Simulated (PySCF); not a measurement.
Unrelated species, one level of theory. Method used: PySCF, TDDFT wB97X-D/def2-SVPD, vertical, gas phase, core orbitals frozen in the response. Geometries: PBE0-D3(BJ)/def2-SVP; one conformer of each isolated species. Triplets are in the Tamm–Dancoff approximation. Atoms past krypton carry core potentials; spin–orbit coupling is left out.

Task: Rank by computed HOMO energy, lowest first.
A. `[GeH3][c]1ccccc1`
B. `O=C1CC(=O)CC1`
C. `CC[O][Zr]([F])([F])[F]`
D. `[As]12[As]3[As]1[As]32`
E. `CC#CC(=O)OC`
F. `FC(F)(F)C(O)(C(F)(F)F)C(F)(F)F`
G. `C=CC(=C)C(=O)O`

Result: F (-12.00 eV), C (-10.92 eV), E (-9.76 eV), B (-9.25 eV), A (-9.12 eV), G (-8.92 eV), D (-8.63 eV).

```csv
SMILES,HOMO (eV),f (S1),α (au),LUMO (eV),T1 (eV),S1 mainly
OC(C(F)(F)F)(C(F)(F)F)C(F)(F)F,-12.00,0.004,59.4,1.74,8.34,H→L (85%)
CC[O][Zr]([F])([F])[F],-10.92,0.000,65.3,1.06,6.79,H→L+2 (35%)
CC#CC(=O)OC,-9.76,0.000,69.9,0.71,4.60,H→L (96%)
O=C1CCC(=O)C1,-9.25,0.000,60.8,0.33,3.65,H→L (80%)
[GeH3][c]1ccccc1,-9.12,0.001,99.9,1.08,4.15,H-1→L (50%)
C=CC(=C)C(=O)O,-8.92,0.001,71.2,-0.04,3.06,H-1→L (86%)
[As]12[As]3[As]1[As]23,-8.63,0.000,115.9,0.60,3.91,H-1/H→L/L+1/L+2 (≥83%)
```

H and L stand for HOMO and LUMO. A slash joins orbitals within 0.01 eV of each other, whose weights are summed (≥ marks a lower bound).

- `OC(C(F)(F)F)(C(F)(F)F)C(F)(F)F`: Löwdin shares by element: HOMO oxygen 57%, carbon 23% or more (atoms not listed hold the other 21%); LUMO oxygen 30%, fluorine 18% or more, hydrogen 16% (atoms not listed hold the other 36%).
- `CC[O][Zr]([F])([F])[F]`: for S1 the Löwdin share of zirconium is at most 9% in HOMO and 71% in LUMO+2 (ligand-to-metal charge transfer by this measure).
- `CC#CC(=O)OC`: Löwdin shares by element: HOMO carbon 63% or more, oxygen 26% or more; LUMO carbon 59% or more, oxygen 20% or more (atoms not listed hold the other 21%).
- `O=C1CCC(=O)C1`: Löwdin shares by element: HOMO oxygen 60%, carbon 20% or more (atoms not listed hold the other 20%); LUMO carbon 34% or more, oxygen 25% (atoms not listed hold the other 41%).
- `[GeH3][c]1ccccc1`: Löwdin shares by element: HOMO carbon 70% or more (atoms not listed hold the other 30%); LUMO carbon 66% or more (atoms not listed hold the other 34%).
- `C=CC(=C)C(=O)O`: Löwdin shares by element: HOMO carbon 87% or more; LUMO carbon 60% or more, oxygen 10% or more (atoms not listed hold the other 29%).

Run times: 7 timed runs behind this (TDDFT wB97X-D/def2-SVPD; inputs of 4 to 15 atoms) took 67 s to 3.8 min of wall time each (median 92 s), on 1 to 2 threads of various Arm Neoverse and Intel Xeon processors (where recorded). Some hosts were shared with other jobs, which can slow a run.
